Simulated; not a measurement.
The numbers below are computed, except where a source is named.
Ionisation ladder of neodymium, from Nd I to Nd XXII. Each ion is in the ground configuration listed by NIST, and IE = E(next ion) - E(this ion). Code: a radial shooting solver on a logarithmic mesh with Libxc functionals. Model: scalar-relativistic Kohn-Sham, PBE, spin-polarised, spherical densities, finite nucleus; open shells are filled with parallel spins first (spin-orbit coupling, left out, can overturn this in heavy ions); Fermi nuclear charge, rms radius 4.9123 fm.

| species | configuration | IE, Delta-SCF (eV) | -e(HOMO) (eV) | HOMO | <r> HOMO (bohr) | IE, NIST (eV) | kind | error (eV) |
|---|---|---|---|---|---|---|---|---|
| Nd I | [Xe] 4f4 6s2 | 5.466 | 2.556 | 4f up | 1.10 | 5.525 | exp. | -0.059 |
| Nd II | [Xe] 4f4 6s1 | 11.049 | 8.513 | 4f up | 1.09 | 10.78 | semi-emp. | +0.266 |
| Nd III | [Xe] 4f4 | 23.378 | 15.480 | 4f up | 1.07 | 22.09 | semi-emp. | +1.288 |
| Nd IV | [Xe] 4f3 | 40.951 | 31.694 | 4f up | 0.965 | 40.60 | semi-emp. | +0.351 |
| Nd V | [Xe] 4f2 | 68.691 | 50.496 | 4f up | 0.896 | - |  | - |
| Nd VI | [Kr] 4d10 4f2 5s2 5p5 | 81.942 | 66.192 | 4f up | 0.880 | 84 | theory | -2.058 |
| Nd VII | [Kr] 4d10 4f2 5s2 5p4 | 95.406 | 82.586 | 4f up | 0.865 | 99 | theory | -3.594 |
| Nd VIII | [Kr] 4d10 4f2 5s2 5p3 | 114.22 | 99.636 | 4f up | 0.852 | 114 | theory | +0.2 |
| Nd IX | [Kr] 4d10 4f2 5s2 5p2 | 129.02 | 117.03 | 4f up | 0.835 | 136 | theory | -7.0 |
| Nd X | [Kr] 4d10 4f2 5s2 5p1 | 143.96 | 134.95 | 4f up | 0.819 | 152 | theory | -8.0 |
| Nd XI | [Kr] 4d10 4f2 5s2 | 166.42 | 153.35 | 4f up | 0.803 | 168 | theory | -1.6 |
| Nd XII | [Kr] 4d10 4f1 5s2 | 193.49 | 179.69 | 4f up | 0.771 | 195 | theory | -1.5 |
| Nd XIII | [Kr] 4d10 5s2 | 225.54 | 216.91 | 5s | 1.22 | 221 | theory | +4.5 |
| Nd XIV | [Kr] 4d10 5s1 | 244.96 | 236.15 | 5s up | 1.21 | 243.0 | semi-emp. | +2.0 |
| Nd XV | [Kr] 4d10 | 391.24 | 375.45 | 4d | 0.665 | 389 | theory | +2.2 |
| Nd XVI | [Kr] 4d9 | 423.50 | 407.42 | 4d down | 0.656 | 420 | theory | +3.5 |
| Nd XVII | [Kr] 4d8 | 456.31 | 439.98 | 4d down | 0.647 | 453 | theory | +3.3 |
| Nd XVIII | [Kr] 4d7 | 489.64 | 473.07 | 4d down | 0.639 | 489 | theory | +0.6 |
| Nd XIX | [Kr] 4d6 | 523.42 | 506.64 | 4d down | 0.631 | 522 | theory | +1.4 |
| Nd XX | [Kr] 4d5 | 567.23 | 549.71 | 4d up | 0.621 | 562 | theory | +5.2 |
| Nd XXI | [Kr] 4d4 | 603.03 | 585.25 | 4d up | 0.614 | 602 | theory | +1.0 |
| Nd XXII | [Kr] 4d3 | 639.33 | 621.31 | 4d up | 0.607 | 638 | theory | +1.3 |

Reference values: NIST Atomic Spectra Database (exp. = measured, semi-emp. = semi-empirical, theory = theoretical value adopted there). Errors are taken from the NIST values before rounding. The ionisation energy per charge of the ion left behind rises most, in proportion, at Nd XV ([Kr] 4d10), from 17.497 to 26.083 eV. Against the entries that are not theoretical the mean signed error is +1.8 % and the largest +5.8 %. Open shells are spherical and high-spin; term and fine-structure splittings are not resolved. Spin-orbit splitting is averaged out at the scalar-relativistic level. No tabulated value is given for the 4+ ions of Nd, Pm and Eu to Yb, where it belongs to another shell than the one emptied here.

Timing: 23 timed runs behind this needed 0.18 to 4 s of wall time each (median 0.23 s), on one thread (processor not recorded).
